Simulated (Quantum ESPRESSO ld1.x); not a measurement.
Results of a calculation; reference values are marked as such.
Species: Th XLI. Configuration: [Ar] 3d10 4s2 4p5 4d10 4f4 5d1 (not the ground configuration). Code: ld1.x of Quantum ESPRESSO 7.5. Model: scalar-relativistic Kohn-Sham, LDA (Slater exchange, Perdew-Wang correlation), spin-polarised, spherical densities, point nucleus; open shells are filled with parallel spins first.

X-ray form factor f0, the Fourier transform of the density (f0(0) = 50):

| sin(theta)/lambda (1/angstrom) | f0 (electrons) |
|---|---|
| 0.05 | 49.935 |
| 0.1 | 49.741 |
| 0.15 | 49.420 |
| 0.2 | 48.978 |
| 0.25 | 48.420 |
| 0.3 | 47.753 |
| 0.4 | 46.131 |
| 0.5 | 44.191 |
| 0.6 | 42.019 |
| 0.8 | 37.314 |
| 1 | 32.602 |
| 1.25 | 27.295 |
| 1.5 | 22.978 |
| 2 | 17.318 |

Run time: the calculation behind this took 1 s on one thread (processor not recorded).
